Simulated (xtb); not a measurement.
xtb input (GFN2-xTB):

```bash
xtb mol.xyz --gfn 2 --ohess tight --chrg 2 --uhf 0
```
mol.xyz:
```
3

Sn     0.00768170    -0.00413329    -2.02602721
H      0.35191712     0.03829934     0.97626945
H     -0.36508041    -0.00738870     1.01379887
```

Output:

```
           -------------------------------------------------
          |                Calculation Setup                |
           -------------------------------------------------

molecular fragmentation (1/2 indicates fragments):
122
# atoms in fragment 1/2:     1     2
 fragment masses (1/2) :      118.71        2.02
CMA distance (Bohr)    :   5.709
constraining FC (au)   :  0.0500

           -------------------------------------------------
          |                 G F N 2 - x T B                 |
           -------------------------------------------------

        Reference                      10.1021/acs.jctc.8b01176
      * Hamiltonian:
        H0-scaling (s, p, d)           1.850000    2.230000    2.230000
        zeta-weighting                 0.500000
      * Dispersion:
        s8                             2.700000
        a1                             0.520000
        a2                             5.000000
        s9                             5.000000
      * Repulsion:
        kExp                           1.500000    1.000000
        rExp                           1.000000
      * Coulomb:
        alpha                          2.000000
        third order                    shell-resolved
        anisotropic                    true
        a3                             3.000000
        a5                             4.000000
        cn-shift                       1.200000
        cn-exp                         4.000000
        max-rad                        5.000000

          ...................................................
          :                      SETUP                      :
          :.................................................:
          :  # basis functions                  12          :
          :  # atomic orbitals                  11          :
          :  # shells                            5          :
          :  # electrons                         4          :
          :  max. iterations                   250          :
          :  Hamiltonian                  GFN2-xTB          :
          :  restarted?                      false          :
          :  GBSA solvation                  false          :
          :  PC potential                    false          :
          :  electronic temp.          300.0000000     K    :
          :  accuracy                    1.0000000          :
          :  -> integral cutoff          0.2500000E+02      :
          :  -> integral neglect         0.1000000E-07      :
          :  -> SCF convergence          0.1000000E-05 Eh   :
          :  -> wf. convergence          0.1000000E-03 e    :
          :  Broyden damping             0.4000000          :
          :  net charge                          2          :
          :  unpaired electrons                  0          :
          ...................................................

[...]
     3   1 H    0.785 --     1 Sn   0.430     2 H    0.354
 ---------------------------------------------------------------------------

Topologies differ in total number of bonds
Writing topology from bond orders to xtbtopo.mol

molecular dipole:
                 x           y           z       tot (Debye)
 q only:        0.157       0.024      -3.094
   full:        0.241       0.018      -4.676      11.901
molecular quadrupole (traceless):
                xx          xy          yy          xz          yz          zz
 q only:      -11.739      -0.002     -11.840      -1.894       0.039      23.578
  q+dip:      -19.069      -0.004     -19.233      -3.076       0.073      38.303
   full:      -13.087      -0.001     -13.199      -2.108       0.012      26.285

           -------------------------------------------------
          |                Geometry Summary                 |
Molecule has the following symmetry elements: (Cinf) (sigma)
It seems to be the Cinfv point group
           -------------------------------------------------

      molecular mass/u    :      120.7259941
   center of mass at/Å    :        0.1089699       0.0020557      -2.0698692
  moments of inertia/u·Å² :        0.1759450E-04   0.2046492E+02   0.2046494E+02
rotational constants/cm⁻¹ :        0.9581193E+06   0.8237332E+00   0.8237325E+00

           -------------------------------------------------
          |               Frequency Printout                |
           -------------------------------------------------
 vibrational frequencies (cm⁻¹)
eigval :        0.00     0.00     0.00     0.00     0.00   280.19
eigval :      280.25   586.86  2168.31
 reduced masses (amu)
   1: 81.00   2: 13.37   3:116.74   4:106.29   5: 38.67   6:  1.06   7:  1.06   8:  2.97
   9:  1.01
 IR intensities (km·mol⁻¹)
   1: 11.77   2:102.71   3: 32.33   4: 62.01   5:152.94   6:  8.91   7:  8.92   8:375.99
   9:266.21
 Raman intensities (Ä⁴*amu⁻¹)
   1:  0.00   2:  0.00   3:  0.00   4:  0.00   5:  0.00   6:  0.00   7:  0.00   8:  0.00
   9:  0.00
 output can be read by thermo (or use thermo option).
 writing <g98.out> molden fake output.
 recommended (thermochemical) frequency scaling factor: 1.0
           -------------------------------------------------
          |             Thermodynamic Functions             |
           -------------------------------------------------

cin symmetry found (for desy threshold:  0.10E+00) used in thermo

          ...................................................
          :                      SETUP                      :
          :.................................................:
          :  # frequencies                           4      :
          :  # imaginary freq.                       0      :
          :  linear?                              true      :
          :  only rotor calc.                    false      :
          :  symmetry                              cin      :
          :  rotational number                       1      :
          :  scaling factor                  1.0000000      :
          :  rotor cutoff                   50.0000000 cm⁻¹ :
          :  imag. cutoff                  -20.0000000 cm⁻¹ :
          :.................................................:

    mode    ω/cm⁻¹     T·S(HO)/kcal·mol⁻¹    T·S(FR)/kcal·mol⁻¹   T·S(vib)
   ------------------------------------------------------------------------
       1    280.19    -0.45692 ( 99.90%)    -0.54469 (  0.10%)    -0.45701
       2    280.25    -0.45681 ( 99.90%)    -0.54463 (  0.10%)    -0.45690
   ------------------------------------------------------------------------

   temp. (K)  partition function   enthalpy   heat capacity  entropy
                                   cal/mol     cal/K/mol   cal/K/mol   J/K/mol
 298.15  VIB   1.93                  664.278      4.485      3.539
         ROT   252.                  592.502      1.987     12.972
         INT   486.                 1256.779      6.472     16.511
         TR   0.128E+28             1481.254      4.968     40.261
         TOT                        2738.0331    11.4405    56.7723   237.5353

       T/K    H(0)-H(T)+PV         H(T)/Eh          T*S/Eh         G(T)/Eh
   ------------------------------------------------------------------------
    298.15    0.436333E-02    0.119168E-01    0.269743E-01   -0.150575E-01
   ------------------------------------------------------------------------

         :::::::::::::::::::::::::::::::::::::::::::::::::::::
         ::                  THERMODYNAMIC                  ::
         :::::::::::::::::::::::::::::::::::::::::::::::::::::
         :: total free energy          -1.977266317615 Eh   ::
         ::.................................................::
         :: total energy               -1.962208815320 Eh   ::
         :: zero point energy           0.007553511866 Eh   ::
         :: G(RRHO) w/o ZPVE           -0.022611014161 Eh   ::
         :: G(RRHO) contrib.           -0.015057502295 Eh   ::
         :::::::::::::::::::::::::::::::::::::::::::::::::::::
Note: The following floating-point exceptions are signalling: IEEE_UNDERFLOW_FLAG IEEE_DENORMAL
normal termination of xtb

optimized geometry written to: xtbopt.xyz

           -------------------------------------------------
          | TOTAL ENERGY               -1.962208815320 Eh   |
          | TOTAL ENTHALPY             -1.950291970016 Eh   |
          | TOTAL FREE ENERGY          -1.977266317615 Eh   |
          | GRADIENT NORM               0.000035273744 Eh/α |
          | HOMO-LUMO GAP               3.804821519471 eV   |
           -------------------------------------------------

------------------------------------------------------------------------
------------------------------------------------------------------------
 total:
 SCF:
 ANC optimizer:
 analytical hessian:
```
